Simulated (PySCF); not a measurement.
H$_{2}$BeO (SMILES [BeH][OH]), singlet, geometry from GFN2-xTB (such geometries of metal compounds can be far from the true shape).

Input for PySCF:
```python
from pyscf import gto, scf
from pyscf.geomopt import geometric_solver
from pyscf.hessian import thermo

mol = gto.M(
    atom='''
Be   -0.737520   -0.440758   -0.043588
H    -1.857353   -1.022362   -0.112905
O     0.446023    0.254007    0.023404
H     1.239250    0.753336    0.100020
''',
    basis='cc-pvdz',
    charge=0,
    spin=0,
    verbose=3,
)

def method(m):
    mf = scf.RHF(m)
    return mf

conv, mol_eq = geometric_solver.kernel(method(mol), maxsteps=100, convergence_set='GAU_TIGHT')
print('optimisation converged:', conv)
print(mol_eq.tostring(format='xyz'))
mf = method(mol_eq)
mf.kernel()
hess = mf.Hessian().kernel()
freq = thermo.harmonic_analysis(mf.mol, hess)
print('frequencies / cm-1', freq['freq_wavenumber'].round(1))
th = thermo.thermo(mf, freq['freq_au'], 298.15, 101325)
thermo.dump_thermo(mf.mol, th)
```

Question: What does this run give for the dipole moment, Mulliken (on the basis functions themselves) charges in atom order?

Answer: 
```
Item                                                                                                Value
------------------------------------------------------------------  -------------------------------------
dipole moment                                                                                      1.50 D
Mulliken (on the basis functions themselves) charges in atom order  Be1 0.28, H2 -0.15, O3 -0.30, H4 0.17
```
